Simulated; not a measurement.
Results of a calculation; reference values are marked as such.
Rn I, 86 electrons, occupied as [Rn]. Code: a radial shooting solver on a logarithmic mesh with Libxc functionals. Model: scalar-relativistic Kohn-Sham, PBEsol, spin-polarised, spherical densities, finite nucleus; Fermi nuclear charge, rms radius 5.6915 fm; hard spherical wall at 2.5 bohr.

Unscreened Slater integrals over Kohn-Sham orbitals (cm^-1). They are taken over the spin-up orbitals. Empty in this configuration: 5f.

integral    value
F0(6p,6p)  126020
F2(6p,6p)   71837
F0(6p,6s)  128140
G1(6p,6s)   86623
F0(6p,5d)  142080
F2(6p,5d)   61630
G1(6p,5d)   24176
G3(6p,5d)   23636
F0(6p,5p)  148820
F2(6p,5p)   54162
G0(6p,5p)   11699
G2(6p,5p)   16656
F0(6p,5f)  131140
F2(6p,5f)   70682
G2(6p,5f)   49897
G4(6p,5f)   39914
F0(6s,6s)  130770
F0(6s,5d)  145850
G2(6s,5d)   34377
F0(6s,5p)  152430
G1(6s,5p)   16531
F0(6s,5f)  134280
G3(6s,5f)   53666
F0(5d,5d)  181430
F2(5d,5d)   96481
F4(5d,5d)   65109
F0(5d,5p)  198420
F2(5d,5p)  102160
G1(5d,5p)  125900
G3(5d,5p)   78708
F0(5d,5f)  154080
F2(5d,5f)   77336
F4(5d,5f)   50233
G1(5d,5f)   90693
G3(5d,5f)   56689
G5(5d,5f)   40544
F0(5p,5p)  223120
F2(5p,5p)  120240
F0(5p,5f)  162020
F2(5p,5f)   69775
G2(5p,5f)   51186
G4(5p,5f)   34711
F0(5f,5f)  139370
F2(5f,5f)   78891
F4(5f,5f)   54314
F6(5f,5f)   40896

Cost: the calculation behind this took 0.28 s (wall time) on one thread (processor not recorded).
